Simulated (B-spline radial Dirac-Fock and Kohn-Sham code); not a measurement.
Calculated with a radial finite-basis atomic code, using ΔSCF Dirac-Fock with Breit, self-energy and vacuum polarisation, finite nucleus, configuration average. Free neutral atoms.

Question: Order these X-ray lines by photon energy, lowest first.
A. Ta Lβ2
B. W Lβ6
C. Ac Lβ2
D. Bk Lη
E. Os Lβ6
F. No Lβ2

Answer: B (9604.1 eV), A (9649.1 eV), E (10208.9 eV), C (15224.9 eV), D (17816.7 eV), F (20775.7 eV).
